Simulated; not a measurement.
Basis sets compared for HfCp2Ph2 (C₂₂H₂₀Hf). Charge 0, multiplicity 1. Geometry r2SCAN-D4/def2-SVP. The program on 2 threads of AMD EPYC 7R13 on a shared host and a share (18 GiB) of an NVIDIA H100 80GB HBM3; times are rough, and most runs start from earlier orbitals.

Cartesian coordinates in Å:
```
Hf -0.736 0.218 -0.363
C -2.112 -0.775 1.532
C -1.778 -1.868 0.695
C -2.425 -1.683 -0.556
C -3.167 -0.478 -0.491
C -2.960 0.098 0.794
H -1.766 -0.622 2.553
H -1.117 -2.697 0.951
H -2.346 -2.347 -1.418
H -3.789 -0.065 -1.286
H -3.397 1.031 1.156
C -1.186 1.120 -2.654
C 0.228 1.181 -2.520
C 0.530 2.134 -1.516
C -0.690 2.684 -1.041
C -1.751 2.064 -1.745
H -1.741 0.487 -3.349
H 0.953 0.587 -3.074
H 1.525 2.388 -1.150
H -0.787 3.432 -0.253
H -2.813 2.281 -1.622
C 0.257 1.165 1.461
C 1.670 1.155 1.505
C 2.391 1.738 2.554
C 1.714 2.381 3.595
C 0.317 2.429 3.574
C -0.390 1.825 2.528
H 2.243 0.677 0.698
H 3.485 1.695 2.555
H 2.273 2.844 4.415
H -0.225 2.935 4.380
H -1.487 1.881 2.555
C 0.706 -1.433 -0.995
C 1.561 -1.972 -0.006
C 2.434 -3.034 -0.271
C 2.468 -3.612 -1.544
C 1.620 -3.117 -2.541
C 0.763 -2.046 -2.265
H 1.550 -1.564 1.014
H 3.086 -3.416 0.522
H 3.145 -4.445 -1.756
H 1.631 -3.566 -3.540
H 0.115 -1.689 -3.077
```

In the def2 sets Hf takes a core potential; there is no spin–orbit coupling. Single mean-field runs in def2-SVP, def2-TZVP are fitted with def2-universal-jkfit. The restricted singlet is unstable towards broken spin symmetry in Hartree–Fock (as tested in another run); at PBE-D4/def2-TZVP, PBE0-D4/def2-SVP, PBE0-D4/def2-TZVP this wasn't settled.

Binding counts from free atoms (Hf triplet, C triplet, H doublet) in the same basis, without a counterpoise term.

```json
{"level": "PBE-D4/def2-SVP", "functions": "440", "energy (Eh)": "-896.8085", "HOMO (eV)": "-5.50", "LUMO (eV)": "-2.19", "binding per atom (eV)": "5.34", "wall time": "4 s"}
{"level": "PBE0-D4/def2-SVP", "functions": "440", "energy (Eh)": "-896.8705", "HOMO (eV)": "-6.43", "LUMO (eV)": "-1.37", "binding per atom (eV)": "5.25", "wall time": "5.5 s"}
```

Task: Estimate the rows for PBE-D4/def2-TZVP (with forces), PBE0-D4/def2-TZVP.

Result: 
| level | functions | energy (Eh) | HOMO (eV) | LUMO (eV) | binding per atom (eV) | wall time |
| --- | --- | --- | --- | --- | --- | --- |
| PBE-D4/def2-TZVP (with forces) | 842 | -897.7125 | -5.52 | -2.22 | 5.28 | 8 s |
| PBE0-D4/def2-TZVP | 842 | -897.7667 | -6.41 | -1.37 | 5.18 | 6 s |
